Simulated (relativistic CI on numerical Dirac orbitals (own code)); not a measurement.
## Electric-dipole lines of Mc92+

Calculated at this level of theory: Dirac-Coulomb-Breit CI, separate exchange-only KLI orbitals for each configuration, model QED, unscaled Slater integrals (own radial code, finite nucleus).

Configuration list (outside the closed core [Ne]): 3s²3p⁶3d⁵, 3s²3p⁵3d⁶, 3s²3p⁴3d⁷, 3s3p⁶3d⁶, 3p⁶3d⁷, 3s²3p⁶3d⁴4s, 3s3p⁵3d⁷, 3s²3p⁶3d⁴4p, 3s²3p⁶3d⁴4d, 3s²3p⁴3d⁶4s, 3s²3p⁵3d⁵4s, 3s²3p⁶3d⁴4f, 3s²3p⁶3d³4s², 3s²3p⁴3d⁶4p, 3s²3p⁵3d⁵4p, 3s²3p⁶3d³4s4p, 3s²3p⁶3d³4s4d, 3s3p⁵3d⁶4s, 3s²3p⁶3d⁴5s, 3s²3p⁵3d⁴4s², 3s²3p⁶3d³4p², 3s3p⁶3d⁵4s, 3s²3p⁶3d⁴5d, 3s²3p⁶3d⁴5g, 3s²3p⁶3d³4d², 3p⁶3d⁵4s². Levels of other configurations are missing.

| λ vac (nm) | Lower | Upper | A (s⁻¹) | log gf | S velocity/length |
| --- | --- | --- | --- | --- | --- |
| 0.21954 | 3s²3p⁶3d⁵ ²D5/2 [1] | 3s²3p⁵3d⁵4s ²D°5/2 [382] | 2.34e+14 | 0.01 | 0.98 |
| 0.22061 | 3s²3p⁶3d⁵ ²D5/2 [1] | 3s²3p⁵3d⁵4s ²F°7/2 [354] | 2.31e+14 | 0.13 | 0.98 |
| 0.31207 | 3s²3p⁶3d⁵ ⁴G11/2 [12] | 3s²3p⁵3d⁶ ⁴F°9/2 [292] | 1.34e+14 | 0.29 | 0.93 |
| 0.31304 | 3s²3p⁶3d⁵ ²I13/2 [14] | 3s²3p⁵3d⁶ ²H°11/2 [288] | 2.46e+14 | 0.64 | 0.93 |
| 0.31408 | 3s²3p⁵3d⁶ ⁴I°15/2 [41] | 3s²3p⁴3d⁷ ⁴H13/2 [363] | 3.22e+14 | 0.82 | 0.94 |
| 0.31448 | 3s²3p⁶3d⁵ ⁴P5/2 [2] | 3s²3p⁵3d⁶ ⁴D°7/2 [258] | 9.15e+13 | 0.04 | 0.98 |
| 0.31450 | 3s²3p⁶3d⁵ ²H11/2 [43] | 3s²3p⁵3d⁶ ²H°11/2 [362] | 2.43e+14 | 0.64 | 0.97 |
| 0.31451 | 3s²3p⁶3d⁵ ²H11/2 [3] | 3s²3p⁵3d⁶ ²G°9/2 [259] | 2.22e+14 | 0.52 | 0.93 |
| 0.31563 | 3s²3p⁶3d⁵ ²G9/2 [6] | 3s²3p⁵3d⁶ ²G°9/2 [259] | 1.01e+14 | 0.18 | 0.97 |
| 0.31577 | 3s²3p⁶3d⁵ ²G7/2 [8] | 3s²3p⁵3d⁶ ²D°5/2 [262] | 1.96e+14 | 0.25 | 0.95 |
| 0.31580 | 3s²3p⁶3d⁵ ⁴G7/2 [4] | 3s²3p⁵3d⁶ ⁴D°7/2 [258] | 1.02e+14 | 0.09 | 0.97 |
| 0.31789 | 3s²3p⁶3d⁵ ²I13/2 [14] | 3s²3p⁵3d⁶ ²I°13/2 [274] | 1.28e+14 | 0.43 | 0.96 |
| 0.32753 | 3s²3p⁵3d⁶ ⁴G°11/2 [16] | 3s3p⁶3d⁶ ⁴F9/2 [265] | 2.45e+14 | 0.60 | 0.96 |
| 1.0121 | 3s²3p⁶3d⁵ ²H11/2 [3] | 3s²3p⁵3d⁶ ²G°9/2 [81] | 1.03e+13 | 0.20 | 0.80 |
| 1.0137 | 3s²3p⁶3d⁵ ⁴G7/2 [4] | 3s²3p⁵3d⁶ ²D°5/2 [82] | 1.22e+13 | 0.05 | 0.84 |
| 1.0148 | 3s²3p⁶3d⁵ ²G9/2 [6] | 3s²3p⁵3d⁶ ²F°7/2 [83] | 1.42e+13 | 0.24 | 0.81 |
| 1.0180 | 3s²3p⁶3d⁵ ²I13/2 [14] | 3s²3p⁵3d⁶ ²H°11/2 [129] | 1.43e+13 | 0.42 | 0.80 |
| 1.0190 | 3s²3p⁶3d⁵ ²D5/2 [1] | 3s²3p⁵3d⁶ ²P°3/2 [36] | 1.32e+13 | -0.09 | 0.83 |
| 1.0207 | 3s²3p⁶3d⁵ ²D5/2 [1] | 3s²3p⁵3d⁶ ²D°5/2 [35] | 1.58e+13 | 0.17 | 0.94 |
| 1.0334 | 3s²3p⁶3d⁵ ²H11/2 [3] | 3s²3p⁵3d⁶ ²H°11/2 [71] | 1.20e+13 | 0.36 | 0.91 |

Terms are leading LS components. Brackets give the number of a level in order of energy, since labels repeat. The list gives strong lines, with weight on those to low levels, among the lowest 400 of 9887 levels, so that lines to higher ones, which can be the strongest, are missing. Levels whose partners in the same complex of configurations lie outside the list can be far off, and so can their lines. Rates are taken at the computed energies, electric ones in the length gauge. A velocity-to-length ratio far from 1 marks an uncertain rate.

At this charge energies of transitions that change n are usually good to better than 1 %, and those within a shell (Δn = 0) to a few per cent.

LS names give the leading component of a level, which can be under half, so a name can repeat, a term be missing and a line seem to break the LS rules.

Time and hardware: the calculation behind this needed 19 s on one thread (processor not recorded).
